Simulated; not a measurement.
Species: Rn II. Configuration: [Hg] 6p5. Calculated with a radial shooting solver on a logarithmic mesh with Libxc functionals: Dirac Kohn-Sham, PBE, spin-unpolarised, spherical densities, finite nucleus; open shells are shared between the two j in proportion to 2j + 1; Fermi nuclear charge, rms radius 5.6915 fm.

Normalised radial functions P(r) = r R(r) (large component), r in bohr:

| r | 5p3/2 | 6s1/2 |
|---|---|---|
| 0.001444 | 0.0043 | 0.0584 |
| 0.002278 | 0.0098 | 0.0761 |
| 0.003565 | 0.0217 | 0.0931 |
| 0.005625 | 0.0470 | 0.1029 |
| 0.008874 | 0.0966 | 0.0914 |
| 0.01389 | 0.1795 | 0.0416 |
| 0.02192 | 0.2898 | -0.0540 |
| 0.03458 | 0.3505 | -0.1472 |
| 0.05412 | 0.1966 | -0.1136 |
| 0.08539 | -0.2461 | 0.1085 |
| 0.1336 | -0.4744 | 0.2061 |
| 0.2109 | 0.1842 | -0.1525 |
| 0.3327 | 0.6876 | -0.2370 |
| 0.5207 | -0.3833 | 0.3657 |
| 0.8215 | -1.2651 | 0.1963 |
| 1.296 | -0.6643 | -0.7142 |
| 2.029 | -0.1068 | -0.7707 |
| 3.201 | -0.0038 | -0.2589 |
| 5.01 | 0.0000 | -0.0274 |
| 7.904 | 0.0000 | -0.0005 |

5p3/2: eigenvalue -128.30 eV, 3 radial nodes at r = 0.0679, 0.193, 0.463 bohr, <r> = 0.895 bohr, 90 % of the charge inside 1.28 bohr. 6s1/2: eigenvalue -30.572 eV, 5 radial nodes at r = 0.0173, 0.0703, 0.181, 0.403, 0.906 bohr, <r> = 1.84 bohr, 90 % of the charge inside 2.65 bohr.

Cost: the calculation behind this needed 0.16 s (wall time) on one thread (processor not recorded).
